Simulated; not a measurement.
A nudged elastic band was laid between two geometries of C2H7BO + H2 (13 atoms, charge 0, multiplicity 1).

Computed with RKS B3LYP-D4/6-31G*.

```
movable images  : 9
climbing image  : yes
spring          : 5.0 eV/Å²
optimiser       : quadratic models (default)
start path      : through a guess of the saddle point
force threshold : 0.05 eV/Å
iteration limit : 60
end points      : relaxed
```

Image 0:

```xyz
13
Properties=species:S:1:pos:R:3
B 0.008 -0.233 -0.169
O 0.073 -0.033 1.185
H -0.804 -0.045 1.595
C 1.379 -0.263 -0.949
H 1.563 -1.271 -1.350
H 1.360 0.404 -1.821
H 2.232 0.009 -0.320
C -1.384 -0.421 -0.905
H -2.246 -0.528 -0.234
H -1.580 0.446 -1.552
H -1.368 -1.292 -1.573
H -0.098 3.092 2.243
H 0.077 2.416 1.987
```

Image 10:

```xyz
13
Properties=species:S:1:pos:R:3
B -0.078 0.584 -0.253
O -0.132 0.169 1.535
H -0.954 0.574 1.860
C 1.350 0.008 -0.674
H 1.420 -1.085 -0.584
H 1.530 0.250 -1.732
H 2.195 0.445 -0.121
C -1.389 -0.152 -0.791
H -1.340 -1.246 -0.701
H -2.324 0.183 -0.316
H -1.505 0.072 -1.862
H -0.153 1.794 -0.160
H 0.592 0.683 1.933
```

Question: What changes between the two ends?

Answer: Bonds broken: H12–H13. Bonds formed: B1–H12, O2–H13. C2H7BO + H2 becomes C2H9BO.

Question: What energy profile does the band end with?

Answer: The run converged. The highest image is number 6 of 0 to 10, 2.09 eV above the first end and 0.94 eV above the last; the last end lies 1.15 eV above the first. The profile has 2 maxima (images 6, 9) with wells between them (image 7): this band takes more than one step, which may be the mechanism or a detour left from its start path. Neighbouring images differ by up to 1.5 eV, so the band resolves the path poorly. A vibrational analysis at the climbing image gives one clearly imaginary mode, 1383i cm⁻¹: a first-order saddle point. The orbitals stay closed-shell, which can raise the energy where a bond breaks towards radicals; this wasn't checked here.

```
image  path coordinate (Å)  energy (eV)  H12–H13 (Å)  B1–H12 (Å)  O2–H13 (Å)
    0                 0.00         0.00         0.74        4.11        2.58
    1                 0.75         0.00         0.74        3.86        2.60
    2                 1.50         0.01         0.74        3.55        2.67
    3                 2.25         0.03         0.74        3.21        2.72
    4                 3.00         0.11         0.74        2.69        2.45
    5                 3.75         0.64         0.75        2.02        1.94
    6                 4.50         2.09         1.02        1.38        1.26
    7                 5.68         1.17         2.29        1.22        0.97
    8                 6.87         1.22         2.40        1.21        0.97
    9                 8.06         1.23         2.43        1.21        0.97
   10                 9.24         1.15         2.48        1.22        0.97
```

Question: What is the geometry of the highest image?

Answer: 
```xyz
13
Properties=species:S:1:pos:R:3
B -0.003 0.342 -0.004
O 0.113 -0.168 1.528
H -0.761 -0.490 1.807
C 1.382 0.158 -0.747
H 1.533 -0.904 -0.986
H 1.413 0.709 -1.696
H 2.240 0.480 -0.145
C -1.386 -0.052 -0.680
H -2.267 0.164 -0.060
H -1.530 0.469 -1.634
H -1.398 -1.129 -0.905
H -0.094 1.650 0.414
H -0.030 1.052 1.243
```

The band took 16 iterations and about 8 core-minutes.

Run time: 8.1 min on 1 thread of Arm Neoverse V1 (shared host), peak memory 0.16 GiB.
